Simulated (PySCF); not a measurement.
Numbering as in the mapped SMILES `[Cl:1][B:2]([Cl:3])[C@@H:4]1[BH:5][CH2:6][CH2:7][CH2:8][CH2:9]1` (H(Xn): hydrogen on atom n). Ha(C6), Ha(C7), Ha(C8), Ha(C9) are cis to B2 on the ring; Hb(C6), Hb(C7), Hb(C8), Hb(C9) are trans to B2 on the ring.

Theory: coordinates at the PBE0-D3(BJ)/def2-SVP level, shieldings: GIAO B97-2/pcSseg-1, in PySCF 2.14 (non-relativistic, one conformer, averaged over atoms made equivalent by symmetry, fast rotation or ring inversion, isolated molecule).

Question: Predict the 2D correlation tables (HSQC, COSY, HMBC).

Answer: 

HSQC (one-bond C–H):
```
           δH         δC
 3.02 (H(C4))  55.2 (C4)
2.19 (Ha(C9))  28.0 (C9)
2.19 (Hb(C6))  30.8 (C6)
1.84 (Ha(C8))  28.0 (C8)
1.77 (Ha(C7))  25.0 (C7)
1.67 (Hb(C8))  28.0 (C8)
1.45 (Hb(C9))  28.0 (C9)
1.33 (Hb(C7))  25.0 (C7)
0.70 (Ha(C6))  30.8 (C6)
```

COSY cross peaks (H two or three bonds apart, from the bond graph; peaks can be absent where the dihedral angle is near 90°):
```
           δH             δH
 7.34 (H(B5))   3.02 (H(C4))
 7.34 (H(B5))  2.19 (Hb(C6))
 7.34 (H(B5))  0.70 (Ha(C6))
 3.02 (H(C4))  2.19 (Ha(C9))
 3.02 (H(C4))  1.45 (Hb(C9))
2.19 (Ha(C9))  1.84 (Ha(C8))
2.19 (Ha(C9))  1.67 (Hb(C8))
2.19 (Ha(C9))  1.45 (Hb(C9))
2.19 (Hb(C6))  1.77 (Ha(C7))
2.19 (Hb(C6))  1.33 (Hb(C7))
2.19 (Hb(C6))  0.70 (Ha(C6))
1.84 (Ha(C8))  1.77 (Ha(C7))
1.84 (Ha(C8))  1.67 (Hb(C8))
1.84 (Ha(C8))  1.45 (Hb(C9))
1.84 (Ha(C8))  1.33 (Hb(C7))
1.77 (Ha(C7))  1.67 (Hb(C8))
1.77 (Ha(C7))  1.33 (Hb(C7))
1.77 (Ha(C7))  0.70 (Ha(C6))
1.67 (Hb(C8))  1.45 (Hb(C9))
1.67 (Hb(C8))  1.33 (Hb(C7))
1.33 (Hb(C7))  0.70 (Ha(C6))
```

HMBC (two and three bonds, from the bond graph):
```
           δH                                          δC
 7.34 (H(B5))  55.2 (C4), 30.8 (C6), 28.0 (C9), 25.0 (C7)
 3.02 (H(C4))             30.8 (C6), 28.0 (C9), 28.0 (C8)
2.19 (Ha(C9))             55.2 (C4), 28.0 (C8), 25.0 (C7)
2.19 (Hb(C6))             55.2 (C4), 28.0 (C8), 25.0 (C7)
1.84 (Ha(C8))  55.2 (C4), 30.8 (C6), 28.0 (C9), 25.0 (C7)
1.77 (Ha(C7))             30.8 (C6), 28.0 (C9), 28.0 (C8)
1.67 (Hb(C8))  55.2 (C4), 30.8 (C6), 28.0 (C9), 25.0 (C7)
1.45 (Hb(C9))             55.2 (C4), 28.0 (C8), 25.0 (C7)
1.33 (Hb(C7))             30.8 (C6), 28.0 (C9), 28.0 (C8)
0.70 (Ha(C6))             55.2 (C4), 28.0 (C8), 25.0 (C7)
```

Scale: TMS for 1H and 13C (reference shieldings calculated alike).

Short H···H contacts in this conformer between protons four or more bonds apart (candidates for NOE cross peaks, intensity ∝ r⁻⁶): Hb(C7)···Hb(C9) 2.55 Å, Ha(C6)···Ha(C8) 2.75 Å.

Hydrogens on boron are broadened and split by 11B (spin 3/2, 80 %) and 10B (spin 3). A carbon bonded to boron is broadened by the quadrupolar boron nucleus and is often missing from a measured spectrum. Shifts are as computed. Against solution values, carbons near 30 ppm lie about +1 ppm off and those near 130 ppm about +2 ppm. Of 1211 compounds with measured shifts, 218 miss one by over three times the rms of a fit or turn the order of signals round; such compounds aren't used in these exercises.

The B97-2/pcSseg-1 NMR shielding run behind this (19 atoms in its input) took 70 s on one thread of Arm Neoverse N1, with a peak memory of 1.1 GiB. The host was shared, so the time is rough.
